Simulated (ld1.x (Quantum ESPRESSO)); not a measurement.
**Varying the TM potential for astatine (At)**

Base potential:

astatine (At), norm-conserving Troullier–Martins (Kleinman–Bylander form), made with ld1.x (Quantum ESPRESSO) 7.5 (LDA (PZ), scalar-relativistic). Core [Xe] 4f14 5d10, reference 6s2 6p3 (charge +2). Waves: 6s (bound): rc 1.40 bohr; 6p (bound): rc 2.15 bohr. Local part: all-electron potential smoothed inside 1.30 bohr (lloc = -1). Core correction: a·sin(br)/r model core inside 0.85 bohr.

Cutoffs, loose and tight: the cutoffs (Ry, on a coarse ladder) from which the occupation-weighted sum of valence levels, in a spherical-Bessel basis at the reference potential, stays within 10 and 1 mRy of its value at 400 Ry. They do not see the model core or the augmentation charge, which bear on the density cutoff. Test errors are all-electron minus pseudo excitation energies from the reference, over the configurations 6s2 6p5; 6s2 6p4; 6s2 6p2; 6s1 6p5; 6s2 6p1; 6s1 6p6; 6s2 6p5.3 (two spin-polarised tests are not counted in the largest error). A dash means not determined; rows that change the core or the reference have their own tests. The largest error is taken over the tests solved by every variant that gives reliable tests at all: 6s1 6p5; 6s1 6p6; 6s2 6p2; 6s2 6p4.

A true bound ghost makes a file unfit for plane-wave use even where its test errors are small: the radial tests pick states by their node count and pass the ghost by. Where a test does run into it, the solver fails or the error is huge.

```csv
change,outcome,"cutoff, loose","cutoff, tight",bound ghosts,largest test error (meV)
base,generated,70 Ry,180 Ry,"s, p, d",-31
local potential all-electron potential smoothed inside 0.94 bohr (lloc = -1),generated,90 Ry,180 Ry,"s, p, d, f",-31
"core [Kr] 4d10 4f14 5s2, valence charge 23; reference 5p6 5d10 6s2 6p4.5; waves now 6s (bound): rc 1.75 bohr; 5p (bound): rc 0.45 bohr; 5d (bound): rc 1.55 bohr; local potential the d channel; core correction Bessel-smoothed model core inside 0.40 bohr",failed: run_pseudo: Errors in PS-KS equation,–,–,–,–
type TM semilocal; local potential the p channel,generated,70 Ry,180 Ry,none,-28
wave 6p (bound): rc 2.15 bohr becomes 6p (bound): rc 3.32 bohr,generated,70 Ry,180 Ry,"s, p, d",-58
functional PBE,generated,70 Ry,180 Ry,"s, p, d",-34
local potential the p channel,generated,70 Ry,180 Ry,none,-30
core correction a·sin(br)/r model core inside 1.54 bohr,generated,70 Ry,180 Ry,"s, p, d",-31
core correction a·sin(br)/r model core inside 1.18 bohr,generated,70 Ry,180 Ry,"s, p, d",-31
```

Problem. What comes out with this change to the base: reference 6s2 6p5?

Solution. outcome: generated; cutoff, loose: 70 Ry; cutoff, tight: 180 Ry; bound ghosts: s, p, d; largest test error (meV): -113.

Problem. What comes out with this change to the base: all radii but the core radius scaled by about 0.79 (s 1.10, p 1.70 bohr); local potential all-electron potential smoothed inside 1.02 bohr (lloc = -1)?

Solution. outcome: generated; cutoff, loose: over 300 Ry; cutoff, tight: over 300 Ry; bound ghosts: s, p, d, f; largest test error (meV): -140.

Problem. What comes out with this change to the base: wave 6s (bound): rc 1.40 bohr becomes 6s (bound): rc 1.42 bohr?

Solution. outcome: generated; cutoff, loose: 70 Ry; cutoff, tight: 160 Ry; bound ghosts: s, p, d; largest test error (meV): -31.

Timing: 12 timed runs behind this (1 unconverged or failed) lasted 1.1 to 4.1 s of wall time each (median 2.3 s), on one thread (processor not recorded).
